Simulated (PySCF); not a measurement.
PySCF was given this input:
```python
from pyscf import gto, scf

mol = gto.M(
    atom='''
Si    0.77362030    0.43384734    0.31976677
O     1.31415998   -0.92949096    0.09649302
C    -1.08203068    0.51975473   -0.61071392
C    -1.82716337   -0.45379455   -0.00582402
H     1.72181112    1.42607092   -0.43486157
H     0.60212117    0.79361254    1.73675170
H     0.98592336   -1.79167358    0.39296801
H    -0.87917076    0.46524771   -1.63060279
H    -1.40238732    1.61939712   -0.39983715
H    -2.02165826   -0.31204094    1.15064740
H    -2.94040646   -0.31292316   -0.47023572
H    -1.54491661   -1.57466228   -0.40963215
''',
    basis='6-31g',
    verbose=4,
)

mf = scf.RHF(mol)
mf.kernel()
g = mf.nuc_grad_method()
grad = g.kernel()
```

**Question.** What HOMO energy does HF/6-31G, gradient (PySCF) give?

**Answer.** -9.33 eV

**Question.** Give the nuclear repulsion energy at the level HF/6-31G, gradient.

**Answer.** 179.7054 Eh

**Question.** What number of basis functions does HF/6-31G, gradient give?

**Answer.** 56

**Question.** Give the dipole moment at the level HF/6-31G, gradient.

**Answer.** 1.87 D

**Question.** Estimate the total energy that HF/6-31G, gradient returns for this input.

**Answer.** -443.9884 Eh
